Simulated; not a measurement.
`BBBr` + `C[Si]1(O)[BH][AlH]1` → `BB(O)Br` + `C[SiH]1[BH][AlH]1`  (redistribution)

Calculated with an electronic-structure code (gas phase, PBE0-D4/def2-TZVP geometries, no zero-point term in ΔE). CBS: MP2 limit from def2 TZ/QZ plus the TZ coupled-cluster correction, frozen cores. DFT in def2-TZVPP. B3LYP here is the variant with VWN-RPA as its local correlation; programs differ in this. For Br outer-core shells are correlated without core-valence functions, which leaves a few kJ/mol of doubt a bond. Scalar relativity is left out up to krypton. Each species was taken in one conformer, which may not be the lowest.

`BBBr`:

```xyz
6

B     0.375   -0.797   -0.045
B    -0.052    0.791    0.010
Br   -1.944    1.039    0.215
H     0.399   -1.403   -1.078
H     0.618   -1.414    0.953
H     0.604    1.784   -0.056
```

`C[Si]1(O)[BH][AlH]1`:

```xyz
11

C     0.108   -1.213   -0.712
Si    0.633    0.469   -0.062
O     2.134    0.661   -0.711
B    -0.410    1.521    1.035
Al   -1.842    0.185    1.021
H     0.108   -1.201   -1.805
H     0.819   -1.974   -0.381
H    -0.888   -1.558   -0.401
H     2.575    1.484   -0.485
H    -0.295    2.584    1.555
H    -2.943   -0.959    0.944
```

`BB(O)Br`:

Cartesian coordinates in Å:
```
B 0.059 0.420 -1.171
B 0.033 -0.113 0.401
O 0.888 0.041 1.418
Br -1.625 -1.146 0.647
H -0.474 1.445 -1.484
H 0.504 -0.261 -2.048
H 0.615 -0.386 2.237
```

`C[SiH]1[BH][AlH]1`:

```xyz
10

C    -0.958   -0.836    0.396
Si   -0.376    0.311   -1.011
B     1.413    0.802   -1.075
Al    1.387    0.583    0.889
H    -1.908   -0.493    0.811
H    -1.104   -1.840   -0.013
H    -0.279   -0.987    1.252
H    -1.547    0.499   -1.918
H     2.037    1.505   -1.803
H     1.335    0.455    2.471
```

| level | ΔE (kJ/mol) | difference from CCSD(T)/CBS |
| --- | --- | --- |
| LDA (SPW92) | -43.1 | -12.4 |
| PBE-D4 | -37.3 | -6.6 |
| PBE0-D4 | -35.9 | -5.2 |
| B3LYP-D4 | -30.5 | 0.2 |
| BHLYP-D4 | -28.2 | 2.5 |
| B2PLYP | -29.9 | 0.8 |
| BLYP | -31.4 | -0.7 |
| r2SCAN | -32.6 | -1.9 |
| RPA@PBE/def2-TZVPP | -32.6 | -1.9 |
| HF/def2-TZVPP | -25.6 | 5.1 |
| SCS-MP2/def2-TZVPP | -28.4 | 2.3 |
| CCSD/def2-TZVPP | -30.9 | -0.2 |
| MP2/def2-QZVPP | -28.0 | 2.7 |
| HF/CBS(def2) | -24.5 | 6.2 |
| MP2/CBS(def2) | -27.5 | 3.2 |
| CCSD/CBS(def2) | -28.9 | 1.8 |
| CCSD(T)/CBS | -30.7 | 0 |

Largest T1 diagnostic among the species: 0.014.

At CCSD(T), def2-SVP lies −38.2 kJ/mol from the extrapolated value and def2-TZVPP −2.0 kJ/mol. In def2-TZVPP, CCSD(T) changes the Hartree–Fock value by −7.0 kJ/mol (the triples alone add −1.7 kJ/mol) and MP2 changes it by −3.9 kJ/mol.

CCSD(T)/CBS has its own doubt, a few kJ/mol and more with outer-core shells, so smaller differences from it don't rank the levels.

Wall-clock times of runs on species here (6 to 11 atoms): PBE-D4/def2-TZVPP single point (4 runs), 1.8 to 4.3 s each; BHLYP-D4/def2-TZVPP single point (4 runs), 2 to 5.5 s each; CCSD(T)/def2-SVP single point (4 runs), 1.9 to 6.5 s each; MP2/def2-QZVPP single point (4 runs), 11 to 33 s each; PBE0-D4/def2-TZVP relaxation (4 runs), 19 to 48 s each; PBE0-D4/def2-TZVP vibrational analysis (4 runs), 55 s to 3.8 min each. They ran on 2 to 4 threads of Arm Neoverse V1 or Arm Neoverse V2 (where recorded). Some hosts were shared with other jobs. The program was a development build.
